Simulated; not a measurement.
# Nudged elastic band run: ClH$_{5}$Sn

Input file:

```yaml
crystal:
  periodic: [false, false, false]
  atoms:
    - { symbol: Sn, position_ang: [0.417735, 0.0, -0.104372] }
    - { symbol: Cl, position_ang: [0.552303, 0.0, 2.266358] }
    - { symbol: H, position_ang: [2.045401, 0.0, -0.656449] }
    - { symbol: H, position_ang: [-0.43166, 1.432721, -0.524665] }
    - { symbol: H, position_ang: [-0.43166, -1.432721, -0.524665] }
    - { symbol: H, position_ang: [-3.123487, 0.0, 1.168624] }
    - { symbol: H, position_ang: [-2.58443, 0.0, 1.69297] }
basis:
  gaussian: { orbitals: def2-mTZVP }
hamiltonian:
  xc: pbe
  dispersion: d4
neb:
  order_check: false
  images: 7
  f_tol: 0.03
  max_iterations: 60
  final_atoms:
    - { symbol: Sn, position_ang: [-0.17964367, 6.0e-08, -0.63138698] }
    - { symbol: Cl, position_ang: [-1.36847864, 7.6e-07, 3.82758208] }
    - { symbol: H, position_ang: [1.50329701, -6.7e-07, -0.28179396] }
    - { symbol: H, position_ang: [-0.62939841, 1.41567179, -1.49488298] }
    - { symbol: H, position_ang: [-0.62939919, -1.41567121, -1.49488366] }
    - { symbol: H, position_ang: [-1.03758167, -7.3e-07, 0.87732648] }
    - { symbol: H, position_ang: [-1.21459344, -1.0e-08, 2.51584001] }
  initial_path:
    images:
      - { positions_ang: [[0.417735, 0.0, -0.104372], [0.552303, 0.0, 2.266358], [2.045401, 0.0, -0.656449], [-0.43166, 1.432721, -0.524665], [-0.43166, -1.432721, -0.524665], [-3.123487, 0.0, 1.168624], [-2.58443, 0.0, 1.69297]] }
      - { positions_ang: [[0.31447448, 0.0, -0.07700904], [0.4085324, 0.0, 2.39100428], [1.94684545, 0.0, -0.6318266], [-0.52599483, 1.42949075, -0.53911089], [-0.52599483, -1.42949075, -0.53911089], [-2.82699386, 0.0, 1.03373764], [-2.34666682, 0.0, 1.6801165]] }
      - { positions_ang: [[0.21121395, 0.0, -0.04964608], [0.26476181, 0.0, 2.51565055], [1.8482899, 0.0, -0.6072042], [-0.62032966, 1.4262605, -0.55355677], [-0.62032966, -1.4262605, -0.55355677], [-2.53050071, 0.0, 0.89885127], [-2.10890364, 0.0, 1.667263]] }
      - { positions_ang: [[0.10795343, 0.0, -0.02228313], [0.12099121, 0.0, 2.64029683], [1.74973436, 0.0, -0.58258179], [-0.71466448, 1.42303025, -0.56800266], [-0.71466448, -1.42303025, -0.56800266], [-2.23400757, 0.0, 0.76396491], [-1.87114046, 0.0, 1.6544095]] }
      - { positions_ang: [[0.0046929, 0.0, 0.00507983], [-0.02277938, 0.0, 2.7649431], [1.65117881, 0.0, -0.55795939], [-0.80899931, 1.4198, -0.58244854], [-0.80899931, -1.4198, -0.58244854], [-1.93751443, 0.0, 0.62907855], [-1.63337728, 0.0, 1.641556]] }
      - { positions_ang: [[-0.04139124, 2.0e-08, -0.15403687], [-0.35920419, 1.9e-07, 3.03060285], [1.61420836, -1.7e-07, -0.48891803], [-0.76409909, 1.41876795, -0.81055715], [-0.76409928, -1.4187678, -0.81055732], [-1.71253124, -1.8e-07, 0.69114053], [-1.52868132, 0.0, 1.860127]] }
      - { positions_ang: [[-0.08747538, 3.0e-08, -0.31315357], [-0.69562901, 3.8e-07, 3.29626259], [1.57723791, -3.3e-07, -0.41987667], [-0.71919886, 1.4177359, -1.03866576], [-0.71919925, -1.4177356, -1.0386661], [-1.48754805, -3.6e-07, 0.75320251], [-1.42398536, 0.0, 2.078698]] }
      - { positions_ang: [[-0.13355953, 5.0e-08, -0.47227028], [-1.03205382, 5.7e-07, 3.56192233], [1.54026746, -5.0e-07, -0.35083532], [-0.67429863, 1.41670384, -1.26677437], [-0.67429922, -1.41670341, -1.26677488], [-1.26256486, -5.5e-07, 0.8152645], [-1.3192894, -1.0e-08, 2.29726901]] }
      - { positions_ang: [[-0.17964367, 6.0e-08, -0.63138698], [-1.36847864, 7.6e-07, 3.82758208], [1.50329701, -6.7e-07, -0.28179396], [-0.62939841, 1.41567179, -1.49488298], [-0.62939919, -1.41567121, -1.49488366], [-1.03758167, -7.3e-07, 0.87732648], [-1.21459344, -1.0e-08, 2.51584001]] }
```

Run as:

```bash
$ dft run input.yaml --threads 1 --pin off --max-ram 2048MiB --backend cpu --events-out ev --progress --plain --runs-dir out
```

Output, in part (warnings, iteration lines, the closing report on the highest movable image, with atoms numbered from 0):

```
NEB end point (image 0): max|allowed force component| = 1.119e-2 eV/Å (the criterion of neb.relax_end_points is 1.000e-2)
NEB end point (image 8): max|allowed force component| = 1.275e-2 eV/Å (the criterion of neb.relax_end_points is 1.000e-2)
NEB iter   1: max|band force component| = 3.964e0 eV/Å  barrier→ = 2.6361 eV  barrier← = 1.8710 eV  Δτ_max = 0.2000 Å  (227 SCF iters)
NEB iter   2: max|band force component| = 4.240e0 eV/Å  barrier→ = 2.2351 eV  barrier← = 1.4700 eV  Δτ_max = 0.1026 Å  (202 SCF iters)
NEB iter   3: max|band force component| = 1.384e0 eV/Å  barrier→ = 2.0500 eV  barrier← = 1.2849 eV  Δτ_max = 0.2000 Å  (192 SCF iters)
NEB iter   4: max|band force component| = 1.189e0 eV/Å  barrier→ = 1.8393 eV  barrier← = 1.0742 eV  Δτ_max = 0.2000 Å  (200 SCF iters)
NEB iter   5: max|band force component| = 1.075e0 eV/Å  barrier→ = 1.8922 eV  barrier← = 1.1271 eV  Δτ_max = 0.2000 Å  (195 SCF iters)
NEB iter   6: max|band force component| = 1.555e0 eV/Å  barrier→ = 1.7731 eV  barrier← = 1.0080 eV  Δτ_max = 0.1003 Å  (192 SCF iters)
NEB iter   7: max|band force component| = 5.634e-1 eV/Å  barrier→ = 1.8090 eV  barrier← = 1.0439 eV  Δτ_max = 0.2000 Å  (180 SCF iters)
NEB iter   8: max|band force component| = 1.106e0 eV/Å  barrier→ = 1.8683 eV  barrier← = 1.1032 eV  Δτ_max = 0.0996 Å  (185 SCF iters)
NEB iter   9: max|band force component| = 4.254e-1 eV/Å  barrier→ = 1.8196 eV  barrier← = 1.0545 eV  CI = image 4  Δτ_max = 0.2000 Å  (183 SCF iters)
NEB iter  10: max|band force component| = 7.578e-1 eV/Å  barrier→ = 1.8533 eV  barrier← = 1.0882 eV  CI = image 4  Δτ_max = 0.1017 Å  (194 SCF iters)
NEB iter  11: max|band force component| = 4.364e-1 eV/Å  barrier→ = 1.8672 eV  barrier← = 1.1021 eV  CI = image 4  Δτ_max = 0.1383 Å  (181 SCF iters)
NEB iter  12: max|band force component| = 3.118e-1 eV/Å  barrier→ = 1.8655 eV  barrier← = 1.1004 eV  CI = image 4  Δτ_max = 0.0940 Å  (173 SCF iters)
NEB iter  13: max|band force component| = 5.905e-2 eV/Å  barrier→ = 1.8644 eV  barrier← = 1.0993 eV  CI = image 4  Δτ_max = 0.0519 Å  (174 SCF iters)
NEB iter  14: max|band force component| = 2.608e-1 eV/Å  barrier→ = 1.8643 eV  barrier← = 1.0992 eV  CI = image 4  Δτ_max = 0.0260 Å  (151 SCF iters)
NEB iter  15: max|band force component| = 3.524e-2 eV/Å  barrier→ = 1.8643 eV  barrier← = 1.0992 eV  CI = image 4  Δτ_max = 0.0110 Å  (141 SCF iters)
NEB iter  16: max|band force component| = 1.428e-2 eV/Å  barrier→ = 1.8643 eV  barrier← = 1.0992 eV  CI = image 4  Δτ_max = 0.0000 Å  (310 SCF iters)
Total energy: -18428.13901492 eV, -677.2216177571 hartree
Atom 0 at    -0.241753     0.000000    -0.207794 Å, force     0.001318     0.000000    -0.000240 eV/Å
Atom 1 at     0.002636     0.000000     2.707591 Å, force     0.000593     0.000000    -0.001857 eV/Å
Atom 2 at     1.462089    -0.000000     0.003119 Å, force    -0.001401     0.000000    -0.000087 eV/Å
Atom 3 at    -0.785822     1.458090    -0.944126 Å, force     0.000582    -0.001041     0.000497 eV/Å
Atom 4 at    -0.785823    -1.458089    -0.944126 Å, force     0.000582     0.001041     0.000497 eV/Å
Atom 5 at    -1.866650    -0.000000     0.947151 Å, force    -0.001812    -0.000000    -0.002288 eV/Å
Atom 6 at    -1.340474    -0.000000     1.755986 Å, force     0.000139    -0.000000     0.003477 eV/Å
Dipole moment:    -0.111131     0.000000    -0.777997 e Å
```

It converged. A vibrational analysis at the climbing image gives 2 clearly imaginary modes (958i, 132i cm⁻¹): a point of higher order. A lower path may pass nearby, or the ends, which weren't checked, may share the extra mode. The orbitals stay closed-shell, which can raise the energy where a bond breaks towards radicals; this wasn't checked here.

Final band (atoms are numbered from 1 in the order of the input):

```
image  path coordinate (Å)  energy (eV)  Sn1–Cl2 (Å)  H6–H7 (Å)  Sn1–H6 (Å)
    0                 0.00         0.00         2.37       0.75        3.76
    1                 0.62         0.03         2.38       0.75        3.21
    2                 1.23         0.27         2.41       0.76        2.74
    3                 1.85         1.01         2.57       0.78        2.31
    4                 2.46         1.86         2.93       0.96        1.99
    5                 3.15         1.14         3.38       1.38        1.78
    6                 3.84         0.80         3.95       1.67        1.74
    7                 4.54         0.77         4.39       1.71        1.74
    8                 5.23         0.77         4.61       1.65        1.74
```

Run time: 2.5 min on 1 thread of AMD EPYC 7R43 64-Core Processor (Zen 3), on a shared host, peak memory 0.15 GiB.
